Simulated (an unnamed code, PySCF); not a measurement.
C₄H₈NO (SMILES [CH2]C(=O)N(C)C), doublet, at a GFN2-xTB geometry. Base run: MP2/6-31G* in PySCF.

PySCF was given this input:
```python
from pyscf import gto, scf, mp

mol = gto.M(
    atom='''
C     1.659766   -0.942007   -0.153163
C     0.794344    0.148465    0.134096
O     1.208022    1.205127    0.615242
N    -0.553754   -0.021859   -0.120372
C    -1.467719    1.005559    0.303373
C    -1.128540   -1.214969   -0.685988
H     1.318258   -1.926775   -0.404612
H     2.710339   -0.791437    0.012727
H    -2.066994    1.356350   -0.540332
H    -2.137777    0.632402    1.083308
H    -0.878152    1.831237    0.698931
H    -0.571829   -1.539551   -1.565524
H    -1.158618   -2.035365    0.039508
H    -2.150228   -0.997155   -0.993250
''',
    basis='6-31g*',
    charge=0,
    spin=1,
    verbose=4,
)

mf = scf.UHF(mol)
mf.kernel()

pt = mp.MP2(mf)
pt.kernel()
print('E(MP2) = %.10f' % pt.e_tot)
```

The same geometry, method and basis name were run in the unnamed code and PySCF, at each program's defaults and at the settings that a row names. The base is PySCF at its defaults. Differences at the defaults can come from grids, fitting, cores and function types together.

```
code and settings                                                                       ΔE vs base (mEh)  basis functions      E (Eh)  SCF cycles  SCF-reference dipole (D)
--------------------------------------------------------------------------------------  ----------------  ---------------  ----------  ----------  ------------------------
PySCF, defaults (exact integrals, spherical functions, all electrons correlated)                   0.000              100  -286.23054          18                      3.81
unnamed code, defaults (factorised integrals, Cartesian functions, frozen core)                          3.556              106  -286.22699           -                         -
PySCF, frozen core                                                                                14.171              100  -286.21637          18                      3.81
unnamed code, high accuracy, frozen core, Cartesian functions as the basis file defines them             3.542              106  -286.22700           -                         -
```

Open shells are given as the SCF converged; they aren't shown to be the lowest states, and a large step between rows can be another state.
